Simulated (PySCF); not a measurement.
The multiplicity was assumed; other spin states weren't computed. def2 core potentials replace the inner electrons of W.

B3LYP has the VWN-RPA correlation part, as in Gaussian. Delta-SCF ions had no search for a lower state. Excitations are Tamm–Dancoff values on a coarser integration grid. The basis has no diffuse functions, so Rydberg states are missing or too high.

Z-matrix (Å, degrees):
```
W
C 1 2.1354
H 2 1.1068 1 117.79
H 2 1.1106 3 108.73 1 -127.13
H 2 1.1161 3 108.44 4 -116.91
C 1 2.1355 2 95.98 3 173.48
H 6 1.1068 1 117.78 2 76.80
H 6 1.1106 7 108.73 1 -127.13
H 6 1.1160 7 108.44 8 -116.91
C 1 2.1355 2 95.99 3 76.81
H 10 1.1068 1 117.78 2 173.45
H 10 1.1106 11 108.73 1 -127.13
H 10 1.1160 11 108.44 12 -116.91
C 1 2.2015 2 76.12 3 -51.75
H 14 1.1048 1 117.16 2 -173.12
H 14 1.1108 15 108.95 1 -125.10
H 14 1.1133 15 108.56 16 -117.20
C 1 2.2016 2 134.83 3 0.46
H 18 1.1048 1 117.16 2 -88.58
H 18 1.1108 19 108.95 15 -98.54
H 18 1.1133 19 108.55 20 -117.19
C 1 2.2016 2 128.81 3 -109.55
H 22 1.1048 1 117.16 2 100.39
H 22 1.1108 23 108.95 19 -98.57
H 22 1.1133 23 108.56 24 -117.19
```
Charge 0, multiplicity 1.

What is the computed S1 excitation (TDA), S1 oscillator strength, HOMO, vertical ionisation energy (Delta-SCF), charge on the central atom (Mulliken), LUMO, T1 excitation (TDA) and HOMO–LUMO gap (B3LYP-D3(BJ)/def2-TZVP // PBE-D3(BJ)/def2-SVP (PySCF))?


| Quantity | Result |
|---|---|
| S1 excitation (TDA) | 3.48 eV |
| S1 oscillator strength | 0.011 |
| HOMO | -6.84 eV |
| vertical ionisation energy (Delta-SCF) | 8.56 eV |
| charge on the central atom (Mulliken) | 1.13 e |
| LUMO | -2.22 eV |
| T1 excitation (TDA) | 2.89 eV |
| HOMO–LUMO gap | 4.62 eV |
